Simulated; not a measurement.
Db3+, configuration [Rn] 5f14 6d2 (the NIST ground configuration). Method: Dirac Kohn-Sham, PBEsol, spin-unpolarised, spherical densities, finite nucleus; open shells fill j = l - 1/2 first; Fermi nuclear charge, rms radius 5.96 fm (estimated from 0.836 A^(1/3) + 0.57 fm); computed with a radial shooting solver on a logarithmic mesh with Libxc functionals.

Unscreened Slater integrals over Kohn-Sham orbitals (hartree). Large and small components are both included. Empty in this configuration: 6d5/2.

integral,value
"F0(6d3/2,6d3/2)",0.44994
"F2(6d3/2,6d3/2)",0.24101
"F0(6d3/2,5f7/2)",0.55728
"F2(6d3/2,5f7/2)",0.17440
"G3(6d3/2,5f7/2)",0.065711
"G5(6d3/2,5f7/2)",0.050627
"F0(6d3/2,5f5/2)",0.55930
"F2(6d3/2,5f5/2)",0.16990
"G1(6d3/2,5f5/2)",0.075181
"G3(6d3/2,5f5/2)",0.061014
"F0(6d3/2,6p3/2)",0.51012
"F2(6d3/2,6p3/2)",0.25679
"G1(6d3/2,6p3/2)",0.30326
"G3(6d3/2,6p3/2)",0.18952
"F0(6d3/2,6d5/2)",0.43803
"F2(6d3/2,6d5/2)",0.23424
"G2(6d3/2,6d5/2)",0.23343
"G4(6d3/2,6d5/2)",0.15607
"F0(5f7/2,5f7/2)",0.99565
"F2(5f7/2,5f7/2)",0.49801
"F4(5f7/2,5f7/2)",0.32750
"F6(5f7/2,5f7/2)",0.24149
"F0(5f7/2,5f5/2)",1.0095
"F2(5f7/2,5f5/2)",0.50504
"F4(5f7/2,5f5/2)",0.33229
"G2(5f7/2,5f5/2)",0.50391
"G4(5f7/2,5f5/2)",0.33168
"G6(5f7/2,5f5/2)",0.24469
"F0(5f7/2,6p3/2)",0.71558
"F2(5f7/2,6p3/2)",0.29028
"G2(5f7/2,6p3/2)",0.15847
"G4(5f7/2,6p3/2)",0.12146
"F0(5f7/2,6d5/2)",0.53207
"F2(5f7/2,6d5/2)",0.15735
"F4(5f7/2,6d5/2)",0.078931
"G1(5f7/2,6d5/2)",0.067654
"G3(5f7/2,6d5/2)",0.055311
"G5(5f7/2,6d5/2)",0.042981
"F0(5f5/2,5f5/2)",1.0239
"F2(5f5/2,5f5/2)",0.51285
"F4(5f5/2,5f5/2)",0.33775
"F0(5f5/2,6p3/2)",0.71997
"F2(5f5/2,6p3/2)",0.28581
"G2(5f5/2,6p3/2)",0.14898
"G4(5f5/2,6p3/2)",0.11531
"F0(5f5/2,6d5/2)",0.53383
"F2(5f5/2,6d5/2)",0.15307
"F4(5f5/2,6d5/2)",0.075576
"G1(5f5/2,6d5/2)",0.061237
"G3(5f5/2,6d5/2)",0.051202
"G5(5f5/2,6d5/2)",0.040085
"F0(6p3/2,6p3/2)",0.61262
"F2(6p3/2,6p3/2)",0.33589
"F0(6p3/2,6d5/2)",0.49157
"F2(6p3/2,6d5/2)",0.24024
"G1(6p3/2,6d5/2)",0.27137
"G3(6p3/2,6d5/2)",0.17006
"F0(6d5/2,6d5/2)",0.42723
"F2(6d5/2,6d5/2)",0.22920
"F4(6d5/2,6d5/2)",0.15320

The calculation behind this took 0.2 s of wall time on one thread (processor not recorded).
